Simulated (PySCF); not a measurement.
Intended: CH$_{6}$AlFGeO (SMILES C[O][Al]([F])[GeH3]), singlet, geometry from GFN2-xTB (such geometries of metal compounds can be far from the true shape), PySCF with CASSCF(4,5)/STO-3G.

PySCF was given this input:
```python
from pyscf import gto, scf, mcscf
import numpy

mol = gto.Mole()
mol.atom = '''
    Al   -0.524033   -0.655099    0.217621
    F    -1.297943   -1.395016    1.481962
    Ge    0.830399    1.293022    0.539203
    H     2.265564    1.131883    0.117740
    H     0.399144    2.506532   -0.238513
    H     0.944908    1.811369    1.944962
    O    -0.617629   -1.208747   -1.330216
    C    -0.739454   -1.740815   -2.619830
    H     0.243463   -2.044339   -2.986137
    H    -1.399966   -2.609820   -2.607352
    H    -1.154196   -0.986021   -3.291201
'''
mol.basis = 'sto-3g'
mol.charge = 0
mol.spin = 0
mol.verbose = 4
mol.build()

mf = scf.RHF(mol)
mf.kernel()
mc = mcscf.CASSCF(mf, 5, 4)
mc.fix_spin_(ss=0.0)
mc.max_cycle_macro = 1
mc.kernel()
occ = numpy.linalg.eigvalsh(mc.fcisolver.make_rdm1(mc.ci, mc.ncas, mc.nelecas))[::-1]
ss = mc.fcisolver.spin_square(mc.ci, mc.ncas, mc.nelecas)[0]
print('natural occupations', occ.round(4), ' <S^2>', round(ss, 4))
```

What the program printed (banner, timings and long lists left out):

```
CAS (2e+2e, 5o), ncore = 35, nvir = 8
max_cycle_macro = 1
max_cycle_micro = 4
conv_tol = 1e-07
conv_tol_grad = None
orbital rotation max_stepsize = 0.02
orbital rotation threshold for CI restart = 0.01
augmented hessian ah_max_cycle = 30
augmented hessian ah_conv_tol = 1e-12
augmented hessian ah_linear dependence = 1e-14
augmented hessian ah_level shift = 1e-08
augmented hessian ah_start_tol = 2.5
augmented hessian ah_start_cycle = 3
augmented hessian ah_grad_trust_region = 3
kf_trust_region = 3
kf_interval = 4
ci_response_space = 4
ci_grad_trust_region = 3
with_dep4 0
natorb = False
canonicalization = True
sorting_mo_energy = False
ao2mo_level = 2
internal_rotation = False
******** <class 'pyscf.fci.addons.SpinPenaltyFCISolver'> ********
max. cycles = 50
conv_tol = 1e-08
davidson only = True
linear dependence = 1e-12
level shift = 0.001
max iter space = 12
nroots = 1
pspace_size = 400
spin = None
CASCI E = -2503.65063747177  S^2 = 0.0000000
Set conv_tol_grad to 0.000316228
macro iter   1 ( 21 JK    4 micro), CASSCF E = -2503.65327730431  dE = -2.63983254e-03  S^2 = 0.0000000
               |grad[o]|=0.00835  |grad[c]|=0.0131  |ddm|=0.0206  |maxRot[o]|=0.258
1-step CASSCF not converged,   1 macro ( 21 JK   4 micro) steps
CASSCF canonicalization
Density matrix diagonal elements [1.99587278e+00 1.99259778e+00 4.53926155e-03 5.66249010e-03
 1.32768808e-03]
CASSCF energy = -2503.65327730431
CASCI E = -2503.65327730431  E(CI) = -3.68533744407750  S^2 = 0.0000000
natural occupations [1.9963e+00 1.9926e+00 5.7000e-03 4.1000e-03 1.3000e-03]  <S^2> 0.0
```

### Question
Why isn't this the intended calculation, and what should change?

### Answer
max_cycle_macro is too small. The run doesn't converge: `1-step CASSCF not converged,   1 macro ( 21 JK   4 micro) steps`. Mend: leave the default.
```diff
 mc.fix_spin_(ss=0.0)
-mc.max_cycle_macro = 1
 mc.kernel()
```
The mended run converges to -2503.67552 Eh.
